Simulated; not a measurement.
All-electron atom: Te3+ in [Kr] 4d10 5s2 5p1.

All-electron calculation, scalar-relativistic Kohn-Sham, LDA (Slater exchange, VWN5 correlation), spin-polarised, spherical densities, finite nucleus; open shells are filled with parallel spins first (spin-orbit coupling, left out, can overturn this in heavy ions); Fermi nuclear charge, rms radius 4.7423 fm. Program: a radial shooting solver on a logarithmic mesh with Libxc functionals.

Energy parts (Ry):
total: -13573.27526
kinetic: 14217.08832
electron-nucleus: -32733.64991
Hartree: 5281.16345
exchange-correlation: -337.87712

Orbitals (lengths in bohr, moments of r in powers of bohr; <r^-3> diverges for s and p1/2):
| orbital | occ. | eigenvalue (Ry) | <r^-3> | <1/r> |
|---|---|---|---|---|
| 1s up | 1 | -2324.225 | - | 55.51 |
| 1s down | 1 | -2324.222 | - | 55.51 |
| 2s up | 1 | -358.4445 | - | 12.70 |
| 2s down | 1 | -358.4429 | - | 12.70 |
| 2p up | 3 | -322.2147 | 5390 | 12.18 |
| 2p down | 3 | -322.2122 | 5390 | 12.18 |
| 3s up | 1 | -73.13211 | - | 4.537 |
| 3s down | 1 | -73.12932 | - | 4.537 |
| 3p up | 3 | -61.35087 | 1019 | 4.319 |
| 3p down | 3 | -61.34783 | 1019 | 4.319 |
| 3d up | 5 | -43.47809 | 140.6 | 4.087 |
| 3d down | 5 | -43.47526 | 140.6 | 4.087 |
| 4s up | 1 | -14.33306 | - | 1.827 |
| 4s down | 1 | -14.32693 | - | 1.827 |
| 4p up | 3 | -10.67133 | 196.2 | 1.668 |
| 4p down | 3 | -10.66431 | 196.3 | 1.669 |
| 4d up | 5 | -5.33194 | 19.83 | 1.375 |
| 4d down | 5 | -5.31953 | 19.91 | 1.378 |
| 4f up | 0 | -0.89619 | 0.3358 | 0.4462 |
| 4f down | 0 | -0.85069 | 0.3259 | 0.4353 |
| 5s up | 1 | -3.19873 | - | 0.6794 |
| 5s down | 1 | -3.13675 | - | 0.6824 |
| 5p up | 1 | -2.38050 | 25.19 | 0.5809 |
| 5p down | 0 | -2.31453 | 25.31 | 0.5811 |
| 6s up | 0 | -1.22868 | - | 0.3267 |
| 6s down | 0 | -1.20271 | - | 0.3206 |

The highest occupied level is 5p up at -32.388 eV. Summed over all electrons, <r^2> = 32.69 bohr^2, which gives a Langevin (diamagnetic) susceptibility term of -25.9 x 10^-6 cm^3/mol. The electron density at the nucleus is 2.34e+05 e/bohr^3 (large components only). The spin density at the nucleus is -1.187 e/bohr^3 (1s -0.141, 2s 0.033, 3s -0.003, 4s -0.039, 5s -1.037). For comparison, the ionisation energy in NIST's Atomic Spectra Database is 37.416 eV (measured). In exact Kohn-Sham theory the highest level is minus the ionisation energy, but local and semilocal functionals leave it too shallow, through self-interaction and a potential that decays too fast; potentials with the right tail come closer.

The run behind this took 0.45 s of wall time on one thread (processor not recorded).
